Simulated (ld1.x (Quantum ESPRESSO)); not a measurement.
**rhenium (Re): RRKJ pseudisation with PBE, fully relativistic reference atom.**

```json
{
 "Element": "Re",
 "Generator": "ld1.x (Quantum ESPRESSO) 7.5",
 "Type": "norm-conserving RRKJ (Kleinman–Bylander form)",
 "Functional": "PBE",
 "Relativity": "fully relativistic",
 "Frozen core": "[Xe] 4f14",
 "Valence charge": "7",
 "Reference configuration": "5d5 6s1.5 6p0 (charge +0.5)",
 "Partial waves": "6s (bound): rc 2.10 bohr; 6p (bound, empty): rc 3.15 bohr; 5d (bound): rc 1.40 bohr",
 "Local potential": "the d channel",
 "Core correction": "none"
}
```

Open shells are filled in proportion to 2j + 1 (rel_dist='average').

Q: Does this generation succeed?

A: No. ld1.x (Quantum ESPRESSO) 7.5 stopped with "compute_chi: n is too large": the Bessel-function wave could not be built (negative determinant in compute_phi), and the routine for χ then failed on it.

The calculation behind this lasted 0.71 s of wall time on one thread (processor not recorded).
